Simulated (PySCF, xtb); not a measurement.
methylselanylethene (C₃H₆Se), SMILES C=C[Se]C.

xtb 6.7.1 with GFN2-xTB at its own geometry gives an orbital gap of 3.75 eV and a dipole moment of 2.16 D.

Geometry optimised at B3LYP-D3(BJ)/def2-SVP. Other conformers were not sampled.

Problem. What does HF/def2-TZVP (PySCF) give? (An estimate is asked for; the answer gives what the named calculation found.)

Solution. gap 11.58 eV (levels -8.33 and 3.25 eV), dipole 1.54 D.
